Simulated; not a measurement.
A set of 12 reactions (ligand exchange), with CCSD(T)/CBS values in kJ/mol:

```tsv
reaction	ΔE
`NB[S][GeH3]` + NH₃ → `NBN` + `[SH][GeH3]`	-19.3
`F[CH2][AlH][Br]` + `O[SiH3]` → `[SiH3][O][AlH][Br]` + `CF`	-191.4
`CC(=O)[SiH3]` + `CB1CN1` → `CB1CN1[SiH3]` + `CC=O`	-95.8
`CN[Si](F)(F)F` + H₂S → `F[Si](F)(F)S` + CH₃NH₂	22.5
`[SiH3][AsH2]` + `C[SiH2]N` → `C[SiH2]N[SiH3]` + `[AsH3]`	-26.5
`C[SiH2]N[SiH2]F` + `OC(F)(F)F` → `C[SiH2]OC(F)(F)F` + `N[SiH2]F`	-36.9
`CB[SiH2][SiH2]Cl` + H–F → `F[SiH2]Cl` + `CB[SiH3]`	-126.0
`B[SiH2][CH2][AlH][CH3]` + `[SH][GeH3]` → `[CH3][AlH][S][GeH3]` + `B[SiH2]C`	-119.2
`Cl[SiH2][NH][GeH2][Cl]` + `CO[SiH](O)F` → `CO[SiH](F)O[SiH2]Cl` + `[NH2][GeH2][Cl]`	-48.6
`C[B]([GaH2])[TeH]` + H₂S → `[SH][GaH2]` + `CB[TeH]`	-110.7
`[AlH2][S][AlH2]` + CH₃OH → `C[O][AlH2]` + `[AlH2][SH]`	-12.6
`NB[S][GeH3]` + HCl → `NBCl` + `[SH][GeH3]`	-20.7
```

Program: an electronic-structure code. Geometries: PBE0-D4/def2-TZVP. ΔE: electronic, gas phase. CCSD(T)/CBS adds triple-zeta CCSD(T) − MP2 to the extrapolated MP2 energy (def2 sets, frozen cores). This one scheme is used for every species. DFT in def2-TZVPP. B3LYP here is the variant with VWN-RPA as its local correlation; programs differ in this. def2 core potentials past Kr. For As, Br, Ga, Ge, Te outer-core shells are correlated without core-valence functions, which leaves a few kJ/mol of doubt a bond. Scalar relativity is left out up to krypton. One conformer a species, not always the lowest.

Problem. Give the mean, mean absolute and largest difference (level minus CCSD(T)/CBS, kJ/mol) for: PBE-D4, r2SCAN-D4, PBE0-D4, ωB97X-V, ωB97M-V, PBE, r2SCAN, B3LYP, MP2/def2-TZVPP, SCS-MP2/def2-TZVPP, CCSD(T)/def2-TZVPP, MP2/def2-QZVPP, HF/CBS(def2), MP2/CBS(def2). (Estimate.)

Solution. The program gave:
| level | mean | mean absolute | largest |
| --- | --- | --- | --- |
| PBE-D4 | 6.4 | 8.2 | 21.9 |
| r2SCAN-D4 | -0.9 | 2.8 | -7.5 |
| PBE0-D4 | 3.9 | 5.4 | 16.4 |
| ωB97X-V | -1.8 | 3.1 | -6.1 |
| ωB97M-V | -1.7 | 3.8 | -8.0 |
| PBE | 4.5 | 7.9 | 20.2 |
| r2SCAN | -1.3 | 3.4 | -8.6 |
| B3LYP | -5.4 | 6.7 | -16.0 |
| MP2/def2-TZVPP | -1.9 | 3.3 | -7.2 |
| SCS-MP2/def2-TZVPP | -4.5 | 4.9 | -14.3 |
| CCSD(T)/def2-TZVPP | -0.8 | 1.8 | -4.1 |
| MP2/def2-QZVPP | -1.8 | 2.8 | -6.4 |
| HF/CBS(def2) | -15.7 | 17.5 | -43.1 |
| MP2/CBS(def2) | -1.1 | 2.5 | -5.5 |

The largest T1 diagnostic in the set is 0.015, for `CC(=O)[SiH3]` (customary mark 0.02).

CCSD(T)/CBS is a level of theory with its own doubt, and the functionals carry their triple-zeta basis error, so these figures describe this set and don't rank the functionals.

Wall times of runs on species here (2 to 15 atoms): PBE-D4/def2-TZVPP single point (44 runs), 0.2 to 7 s each on 2 to 4 threads, plus one NVIDIA H100 GPU for 3 of the runs; B97M-V/def2-TZVPP single point (38 runs), 0.45 to 22 s each on 2 to 4 threads, plus one NVIDIA H100 GPU for one of the runs; MP2/def2-QZVPP single point (34 runs), 4.3 to 58 s each on 2 to 4 threads, plus one NVIDIA H100 GPU for 3 of the runs; PBE0-D4/def2-TZVP vibrational analysis (37 runs), 1.2 s to 3.2 min each on 2 to 4 threads. They ran on various AMD EPYC, Arm Neoverse and Intel Xeon processors (where recorded). Some hosts and some GPUs were shared, so the times are rough. The program was a development build.
